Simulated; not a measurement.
Problem. Cm, configuration [Rn] 5f7 6d1 7s2 (the NIST ground configuration). All-electron calculation, Dirac Kohn-Sham, PBE, spin-unpolarised, spherical densities, point nucleus; open shells are shared between the two j in proportion to 2j + 1. Program: a radial shooting solver on a logarithmic mesh with Libxc functionals. Some entries of the table are withheld. Estimate them.

orbital  occ.  eigenvalue (hartree)  <1/r> (bohr^-1)  r(max) (bohr)
1s1/2       2             -4727.535            133.4       0.007484
2s1/2       2             -897.4967            34.02        0.04538
2p1/2       2             -866.2110            33.86        0.03200
2p3/2       4             -691.8496            23.94        0.04148
3s1/2       2             -229.7189            12.30         0.1284
3p1/2       2                   (1)              (2)         0.1186
3p3/2       4                   (3)              (4)         0.1373
3d3/2       4             -153.0669            9.450         0.1053
3d5/2       6             -145.0392            8.946         0.1102
4s1/2       2             -60.07715            5.272         0.2853
4p1/2       2             -53.63644            5.152         0.2809
4p3/2       4             -42.81578            4.251         0.3167
4d3/2       4             -32.72800            4.075            (5)
4d5/2       6             -30.77020            3.898            (6)
4f5/2       6             -17.48887            3.647         0.2643
4f7/2       8             -16.96028            3.580         0.2686
5s1/2       2                   (7)            2.368         0.5860
5p1/2       2             -11.10784            2.254         0.6006
5p3/2       4              -8.41393            1.914         0.6731
5d3/2       4              -4.66549            1.695         0.7190
5d5/2       6              -4.26346            1.627         0.7422
6s1/2       2              -2.04764           0.9972          1.234
6p1/2       2              -1.28675           0.8834          1.340
6p3/2       4              -0.85053           0.7353          1.542
5f5/2       3              -0.27250              (8)         0.9098
5f7/2       4              -0.22126              (9)         0.9280
7s1/2       2              -0.16670           0.3279          3.249
6d3/2     0.4              -0.08729           0.4326          2.173
6d5/2     0.6              -0.06633           0.3964          2.323

Solution. 
(1) 3p1/2 eigenvalue (hartree): -215.5704
(2) 3p1/2 <1/r> (bohr^-1): 12.17
(3) 3p3/2 eigenvalue (hartree): -174.9392
(4) 3p3/2 <1/r> (bohr^-1): 9.546
(5) 4d3/2 r(max) (bohr): 0.3038
(6) 4d5/2 r(max) (bohr): 0.3139
(7) 5s1/2 eigenvalue (hartree): -13.68457
(8) 5f5/2 <1/r> (bohr^-1): 1.105
(9) 5f7/2 <1/r> (bohr^-1): 1.072

The run behind this took 0.21 s of wall time on one thread (processor not recorded).
